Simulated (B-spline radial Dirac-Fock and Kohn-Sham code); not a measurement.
Subshell photoionisation cross sections of Md⁷⁺ against photon energy

System: mendelevium as Md⁷⁺ in the configuration [Rn] 5f8.

Input of the calculation (task.json; shells as n, l, electrons):

```json
{"items": [{
  "Z": 101,
  "q": 7,
  "cfg": [[1, 0, 2], [2, 0, 2], [2, 1, 6], [3, 0, 2], [3, 1, 6], [3, 2, 10], [4, 0, 2], [4, 1, 6], [4, 2, 10], [4, 3, 14], [5, 0, 2], [5, 1, 6], [5, 2, 10], [5, 3, 8], [6, 0, 2], [6, 1, 6]],
  "A": 258,
  "rrms": 5.8921,
  "do": ["binding", "quiet", "photo"],
  "hv": [42.4, 60, 68.5, 80, 120.0, 200, 285.0, 600, 671.0, 3170.0, 3760.0, 4000, 6000, 30000, 45100.0, 100000]
}]}
```

Launch: `python xray_run.py task.json out`

Method: Dirac-Hartree-Slater photoionisation with all multipoles and Dirac-Fock thresholds. Computed with an atomic code on a B-spline grid. Values are in kb per electron; a dash marks an energy below the computed threshold. Values for outer subshells far above threshold carry numerical ripple of a few per cent.

```
hν (eV)      3s     4d3/2     4d5/2     5d3/2     6p1/2
    200       –         –         –         –      52.0
    285       –         –         –      44.3      18.9
    600       –         –         –      23.9      3.67
    671       –         –         –      23.4      3.08
   3170       –      14.6      13.8      3.24     0.463
   3760       –      10.4      9.66      2.28     0.361
   4000       –      9.16      8.43      2.00     0.331
   6000       –      3.64      3.21     0.798     0.183
  30000   0.413    0.0332    0.0247   0.00770   0.00843
  45100   0.182   0.00832   0.00588   0.00196   0.00330
 100000  0.0318  0.000497  0.000315  0.000119  0.000454
```

At 100000 eV the multipoles beyond E1 give 6.9 % of 3s, 50.0 % of 4d3/2, 53.2 % of 4d5/2, 49.8 % of 5d3/2, 23.0 % of 6p1/2.
